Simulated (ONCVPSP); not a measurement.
## Varying the ONCV potential for At

Base potential:

astatine, optimised norm-conserving Vanderbilt (ONCV), made with ONCVPSP 4.0.1 (revPBE, scalar-relativistic). Core [Kr] 4d10 4f14, reference 5s2 5p6 5d10 6s2 6p5. Waves: 5s+6s: rc 1.20 bohr, ncon 4, nbas 7, qcut 8.1 1/bohr, 2 projectors; 5p+6p: rc 1.35 bohr, ncon 4, nbas 8, qcut 8.1 1/bohr, 2 projectors; 5d: rc 1.55 bohr, ncon 5, nbas 10, qcut 8 1/bohr, 1 projector. Local part: polynomial inside 1.00 bohr (lpopt 5, dvloc0 4 Ha). Core correction: none.

Cutoffs, loose and tight: the cutoffs (Ha) at which the residual kinetic energy of the hardest occupied pseudo-wave falls to 1 and 0.1 mHa per electron. They do not see the model core or the augmentation charge, which bear on the density cutoff. Test errors are all-electron minus pseudo excitation energies from the reference, over the configurations 5s2 5p6 5d10 6s2 6p4; 5s2 5p6 5d10 6s2 6p3; 5s2 5p6 5d10 6s2 6p2; 5s1 5p6 5d10 6s2 6p5. A dash means not determined; rows that change the core or the reference have their own tests.

A true bound ghost makes a file unfit for plane-wave use even where its test errors are small: the radial tests pick states by their node count and pass the ghost by.

| change | outcome | cutoff, loose | cutoff, tight | bound ghosts | GHOST(+) flags above zero | largest test error (meV) |
| --- | --- | --- | --- | --- | --- | --- |
| base | generated | 44 Ha | 98 Ha | none | s | -316 |
| d: rc 1.64 | generated | 44 Ha | 98 Ha | none | s | -327 |
| s: nbas 8 | generated | 35 Ha | 117 Ha | none | s | -340 |
| d: rc 1.2, qcut 10.3 | generated | 44 Ha | 98 Ha | none | s | -321 |
| all radii scaled by about 1.08 (s 1.30, p 1.46, d 1.68 bohr); local potential polynomial inside 1.08 bohr (lpopt 5, dvloc0 4 Ha) | generated | 32 Ha | 80 Ha | none | none | -463 |
| d: qcut 11.9 | generated | 44 Ha | 98 Ha | none | s | -310 |
| local potential polynomial inside 1.10 bohr (lpopt 5, dvloc0 0 Ha) | generated | 44 Ha | 98 Ha | none | s | -316 |
| core [Xe] 4f14 5d10, valence charge 7; reference 6s1.75 6p5.25; waves now 6s: rc 1.55 bohr, ncon 5, nbas 9, qcut 3.9 1/bohr, 1 projector; 6p: rc 1.90 bohr, ncon 3, nbas 7, qcut 4.1 1/bohr, 2 projectors, debl 3.7 Ha; local potential polynomial inside 1.45 bohr (lpopt 5, dvloc0 3 Ha) | generated | 89 Ha | 101 Ha | s | p | -51 |
| s: nproj 3 | generated, projector energies reset by the program | 44 Ha | 98 Ha | s | s | -316 |

Run times: 9 timed runs behind this took 3.6 to 7 s of wall time each (median 4.9 s), on one thread (processor not recorded).
